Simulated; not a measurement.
Au(CO)Br (AuCBrO). Charge 0, multiplicity 1. Geometry r2SCAN-D4/def2-SVP, basis def2-TZVP.

```json
{"run": "A", "HOMO (eV)": "-7.99", "LUMO (eV)": "-2.36"}
{"run": "B", "HOMO (eV)": "-10.28", "LUMO (eV)": "0.83"}
{"run": "C", "HOMO (eV)": "-7.80", "LUMO (eV)": "-2.45"}
{"run": "D", "HOMO (eV)": "-6.74", "LUMO (eV)": "-3.31"}
{"run": "E", "HOMO (eV)": "-7.58", "LUMO (eV)": "-2.69"}
{"run": "F", "HOMO (eV)": "-9.86", "LUMO (eV)": "-0.45"}
```

In the def2 sets Au takes a core potential; there is no spin–orbit coupling. B3LYP takes the VWN-RPA correlation.

Task: The runs used B3LYP, HF, PBE, PBE0, r2SCAN0, ωB97M-V. Estimate which is which.

Result: A r2SCAN0 (25 % exact exchange); B HF (100 % exact exchange); C PBE0 (25 % exact exchange); D PBE (0 % exact exchange); E B3LYP (20 % exact exchange); F ωB97M-V (range-separated). Exact exchange lowers occupied and raises empty levels; among semilocal functionals meta-GGAs tend to open the gap a little, and such runs are hard to tell apart. The gap grows from 3.43 eV (PBE) to 11.11 eV (HF).

Run times: 6 timed runs behind this (inputs of 4 atoms) needed 1.8 to 8.5 s of wall time each (median 2.8 s), on 4 threads of Arm Neoverse N1. Of these: wB97M-V/def2-TZVP single point, 8.5 s. The hosts were shared, and the program was a development build.
